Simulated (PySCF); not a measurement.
# NaAt⁻: from constants to spectrum

ωB97X constants of NaAt⁻, ²Σ⁺ (doublet), unpaired electrons σ ↑ (basis Na def2-SVPD, At def2-SVPD with ECP60; scalar-relativistic core potentials; PySCF 2.14; masses 22.9898 and 209.9871 u):

| Quantity | Value |
| --- | --- |
| ωe | 150.6 cm⁻¹ |
| ωexe | 0.948 cm⁻¹ |
| Be | 0.086315 cm⁻¹ |
| αe | 0.000724 cm⁻¹ |
| D (centrifugal) | 1.13e-07 cm⁻¹ |

Q: Give the vibrational terms G(v) and spacings up to v = 6.

A: G(v) = ωe(v+½) − ωexe(v+½)².

| v | G(v) (cm⁻¹) | G(v) − G(v−1) | Bv (cm⁻¹) |
| --- | --- | --- | --- |
| 0 | 75 |  | 0.08595 |
| 1 | 224 | 149 | 0.08523 |
| 2 | 371 | 147 | 0.08450 |
| 3 | 515 | 145 | 0.08378 |
| 4 | 659 | 143 | 0.08306 |
| 5 | 800 | 141 | 0.08233 |
| 6 | 939 | 139 | 0.08161 |

Spin–orbit coupling is left out. The state was picked by a PBE0 search and need not be the measured ground state.
